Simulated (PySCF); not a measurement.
C₂H₅O₂, charge +1, singlet, geometry from GFN2-xTB, with bond 7-5 at 1.3 times its length. Base run: CAMB3LYP/STO-3G run with PySCF.

Geometry (Å):
```xyz
9

C     -0.0508     0.0331    -0.0011
O      0.1138     1.3048    -0.0578
O     -1.2388    -0.4106     0.0271
H     -1.9570     0.2564     0.0033
C      1.0490    -0.9338     0.0330
H      2.0308    -0.4682     0.0054
H      0.9369    -1.7454     1.1950
H      0.9500    -1.6336    -0.8017
H      1.0238     1.6541    -0.0798
```
Charge +1, spin multiplicity 1.
All else is at PySCF's defaults.
Base energy -226.22898 Eh.

Each row names what was changed in the base input (with any setting that the change needs).

```csv
change,ΔE vs base (µEh),SCF cycles,outcome
base,0.0,9,converged
diis = off (with mf.max_cycle = 100),-,100,not converged
init_guess = atom,0.0,9,converged
diis_space = 4,0.0,10,converged
init_guess = mod_huckel,0.0,10,converged
conv_tol = 1e-6,0.0,7,converged
conv_tol = 1e-7,0.0,8,converged
conv_tol_grad = 1e-3,0.0,9,converged
DIIS = EDIIS,-,50,not converged
level_shift = 0.1 (with mf.max_cycle = 100),0.0,9,converged
solver = newton,0.0,-,converged
init_guess = huckel,0.0,11,converged
init_guess = 1e,0.0,24,converged
```
